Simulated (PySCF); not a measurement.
These compounds are isomers of formula C6H11NSi2.

A. SMILES [SiH3]N[SiH2]c1ccccc1
B. `[SiH3]N([SiH3])c1ccccc1`
C. `InChI=1S/C6H11NSi2/c7-3-1-2-5-9-6-4-8/h1-2,4,6H,5,9H2,8H3/b2-1-,6-4+`

Spectrum 1. ¹H NMR (400 MHz, computed): δ 7.38 (m, 2H), 7.03 (t, 1H), 7.01 (d, 2H), 4.92 (s, 6H). ¹³C{¹H} NMR (computed): δ 154.7 (C), 134.7 (CH), 125.3 (CH), 122.8 (CH).

Spectrum 2. ¹H NMR (400 MHz, computed): δ 7.78 (d, 2H), 7.51 (m, 2H), 7.50 (m, 1H), 5.23 (s, 2H), 4.88 (s, 3H), -0.50 (br s, 1H). ¹³C{¹H} NMR (computed): δ 140.2 (CH), 139.2 (C), 136.1 (CH), 133.5 (CH).

Spectrum 3. ¹H NMR (400 MHz, computed): δ 7.54 (m, 1H), 6.89 (m, 1H), 6.55 (m, 1H), 5.05 (d, 1H), 4.37 (m, 2H), 4.28 (d, 3H), 2.29 (m, 2H). ¹³C{¹H} NMR (computed): δ 164.0 (CH), 161.9 (CH), 149.2 (CH), 123.0 (C), 104.3 (CH), 21.6 (CH2).

- shieldings: GIAO PBE0/pcSseg-1
- geometry: PBE0-D3(BJ)/def2-SVP
- code: PySCF
- no relativistic terms, rapidly exchanging positions averaged, a single conformation, gas phase

Shifts are taken against calculated references (same method and geometry level): ¹H, ¹³C vs TMS. Where no couplings were computed, multiplicities follow the n + 1 count of equivalent neighbours, and m marks all less simple cases (inequivalent or close neighbours, rings, F or P nearby). Shifts are as computed. Against solution values, carbons near 30 ppm lie about +2 ppm off and those near 130 ppm about +5 ppm. Of 1211 compounds with measured shifts, 218 miss one by over three times the rms of a fit or turn the order of signals round; such compounds aren't used in these exercises. OH and NH positions are gas-phase values without hydrogen bonding to other molecules.

Match each spectrum to its structure.

Results:

1–B, 2–A, 3–C.

- Spectrum 1 (B): 4 ¹³C signals; δC 154.7 is an aromatic carbon bearing nitrogen; δC 134.7 is an aromatic CH.
- Spectrum 2 (A): 4 ¹³C signals; δC 136.1 is an aromatic CH; δC 133.5 is an aromatic CH.
- Spectrum 3 (C): 6 ¹³C signals; δC 164.0 is an alkene CH; δC 161.9 is an alkene CH.

Timing: 3 timed runs behind this (PBE0/pcSseg-1 NMR shielding; inputs of 20 atoms) needed 44 to 55 s of wall time each, on one thread of Arm Neoverse V1 (where recorded). Some hosts were shared with other jobs.
